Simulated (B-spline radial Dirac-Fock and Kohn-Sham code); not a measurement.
Dipole and non-dipole photoemission parameters of At 6p1/2

System: atomic astatine, 1s2 2s2 2p6 3s2 3p6 3d10 4s2 4p6 4d10 4f14 5s2 5p6 5d10 6s2 6p5; threshold 11.51 eV (orbital energy of the model). Level of theory: Dirac-Hartree-Slater photoionisation with a Latter tail; cross sections with all multipoles, angular parameters from the dipole term and its interference with E2; a B-spline atomic structure program.

```
hν (eV)  σ (kb)      β       γ       δ
   88.7     102  1.272   0.309  -0.012
   93.3    88.2  1.206   0.315  -0.012
    113    51.3  0.934   0.313  -0.008
    136    30.8  0.638   0.266   0.000
    150    23.8  0.479   0.226   0.006
    156    21.5  0.417   0.207   0.008
    211    10.6  0.049   0.044   0.030
    287    5.99  0.023  -0.033   0.045
    300    5.59  0.051  -0.029   0.046
    375    4.08  0.277   0.047   0.045
    386    3.93  0.314   0.062   0.044
    706    1.96  1.076   0.415   0.016
    800    1.71  1.196   0.455   0.011
    806    1.69  1.203   0.457   0.010
   1090    1.19  1.426   0.473   0.001
   1210    1.05  1.484   0.455  -0.002
 1253.6    1.00  1.502   0.447  -0.002
 1486.9   0.807  1.576   0.392  -0.005
   2000   0.540  1.663   0.257  -0.007
   2650   0.358  1.709   0.121  -0.007
   2660   0.356  1.709   0.119  -0.007
   3350   0.249  1.725   0.033  -0.008
   3520   0.229  1.727   0.020  -0.008
   5020   0.125  1.720  -0.002  -0.008
   5640   0.102  1.711   0.024  -0.008
   6480       ?      ?       ?       ?
 8047.8  0.0516  1.671   0.214  -0.007
   9530  0.0367  1.645   0.363  -0.004
   9750  0.0350  1.641   0.386  -0.004
  15000  0.0138  1.556   0.923   0.012
```

Q: Give the values at 6480 eV.

A: σ = 0.0784 kb, β = 1.698, γ = 0.078, δ = -0.008.

Values without a named source are computed, but for edge energies of neutral atoms, which are taken from tables.
